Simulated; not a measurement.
Results of a calculation; reference values are marked as such.
Ts, configuration [Rn] 5f14 6d10 7s2 7p5 (a chosen configuration; the ground configuration is not known).

Level of theory: scalar-relativistic Kohn-Sham, r2SCAN, spin-polarised, spherical densities, finite nucleus; open shells are filled with parallel spins first (spin-orbit coupling, left out, can overturn this in heavy ions); meta-GGA in the generalised Kohn-Sham scheme; Fermi nuclear charge, rms radius 6.13 fm (estimated from 0.836 A^(1/3) + 0.57 fm); hard spherical wall at 3.5 bohr (a radial shooting solver on a logarithmic mesh with Libxc functionals).

Energy parts (hartree):
total: -52894.0188
kinetic: 73124.0614
electron-nucleus: -143799.5989
Hartree: 18524.6019
exchange-correlation: -743.0833

Orbitals (lengths in bohr, moments of r in powers of bohr; r(max) is where P^2 peaks):
orbital	occ.	eigenvalue (hartree)	<r>	<r^2>	r(max)
1s up	1	-7992.010	0.008965	0.0001192	0.004615
1s down	1	-7992.008	0.008965	0.0001192	0.004615
2s up	1	-1666.731	0.03773	0.001722	0.03126
2s down	1	-1666.731	0.03773	0.001722	0.03126
2p up	3	-1207.949	0.03920	0.001900	0.02995
2p down	3	-1207.948	0.03920	0.001900	0.02995
3s up	1	-452.4475	0.09918	0.01133	0.09146
3s down	1	-452.4470	0.09918	0.01133	0.09146
3p up	3	-330.6378	0.1105	0.01422	0.1017
3p down	3	-330.6373	0.1105	0.01422	0.1017
3d up	5	-263.4905	0.1026	0.01229	0.08485
3d down	5	-263.4900	0.1026	0.01229	0.08485
4s up	1	-132.6325	0.2115	0.05056	0.2033
4s down	1	-132.6316	0.2115	0.05056	0.2033
4p up	3	-93.25984	0.2413	0.06614	0.2316
4p down	3	-93.25906	0.2413	0.06614	0.2316
4d up	5	-67.67296	0.2498	0.07166	0.2349
4d down	5	-67.67209	0.2498	0.07166	0.2349
4f up	7	-44.86479	0.2361	0.06411	0.1975
4f down	7	-44.86393	0.2361	0.06411	0.1975
5s up	1	-35.99295	0.4155	0.1930	0.4040
5s down	1	-35.99062	0.4155	0.1930	0.4040
5p up	3	-22.83239	0.4858	0.2646	0.4686
5p down	3	-22.83064	0.4858	0.2646	0.4686
5d up	5	-13.32286	0.5442	0.3349	0.5135
5d down	5	-13.32091	0.5441	0.3348	0.5135
5f up	7	-4.71882	0.6259	0.4522	0.5551
5f down	7	-4.71613	0.6259	0.4521	0.5551
6s up	1	-7.17456	0.8251	0.7578	0.7856
6s down	1	-7.16956	0.8253	0.7582	0.7856
6p up	3	-3.38757	1.031	1.188	0.9559
6p down	3	-3.38517	1.031	1.188	0.9562
6d up	5	-0.73407	1.366	2.107	1.187
6d down	5	-0.72753	1.360	2.088	1.186
6f up	0	1.03244	1.996	4.314	1.999
6f down	0	1.06013	1.985	4.273	1.975
7s up	1	-0.53360	1.809	3.580	1.704
7s down	1	-0.51148	1.801	3.551	1.696
7p up	3	0.32197	2.104	4.777	2.161
7p down	2	0.35633	2.100	4.762	2.154
7d up	0	1.27781	2.189	5.301	2.489
7d down	0	1.31173	2.192	5.307	2.485

The highest occupied level is 7p down at 9.696 eV. Summed over all electrons, <r^2> = 74.61 bohr^2, which gives a Langevin (diamagnetic) susceptibility term of -59.1 x 10^-6 cm^3/mol. The electron density at the nucleus is 6.515e+07 e/bohr^3 (large components only). The spin density at the nucleus is -101.9 e/bohr^3 (1s -6.7, 2s 4.7, 3s 4.2, 4s 2.4, 5s 3.3, 6s 5.1, 7s -114.8). The density falls to 0.001 e/bohr^3 at r = 3.34 bohr. The pressure on the wall is 534 GPa.

Run time: the run behind this needed 0.29 s of wall time on one thread (processor not recorded).
